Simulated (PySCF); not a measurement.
# Effect of structural changes

Computed with quadratic response CAM-B3LYP/aug-cc-pVDZ first hyperpolarisability, Taylor convention, gas phase in PySCF 2.14.0. Geometry: PBE0-D3(BJ)/def2-SVP.

Each molecule in one low-energy conformer. The parent is OB(O)c1ccccc1.

Problem. How does the norm of the vector part βᵢ = ⅓ Σⱼ (βᵢⱼⱼ + βⱼᵢⱼ + βⱼⱼᵢ) of the static first hyperpolarisability change along this series?
- OB(O)c1ccccc1 (base)
- OB(O)c1ccc(F)cc1 (H on C replaced by F)
- O=Cc1ccc(B(O)O)cc1 (H on C replaced by CHO)
- Cc1ccc(B(O)O)cc1 (H on C replaced by CH3)

Solution. 
| molecule | static β vector norm (au) | static β HRS (au) | S1 (eV) |
| --- | --- | --- | --- |
| OB(O)c1ccccc1 | 48 | 51 | 5.25 |
| OB(O)c1ccc(F)cc1 | 379 | 172 | 5.26 |
| O=Cc1ccc(B(O)O)cc1 | 171 | 68 | 3.80 |
| Cc1ccc(B(O)O)cc1 | 183 | 102 | 5.19 |

The norm of the vector part βᵢ = ⅓ Σⱼ (βᵢⱼⱼ + βⱼᵢⱼ + βⱼⱼᵢ) of the static first hyperpolarisability is lowest for OB(O)c1ccccc1 and highest for OB(O)c1ccc(F)cc1.

Time and hardware: 4 timed runs behind this (inputs of 16 to 19 atoms) needed 45 s to 2.3 min of wall time each, on one thread of AMD EPYC 9R45 or Arm Neoverse V2. The hosts were shared with other jobs.
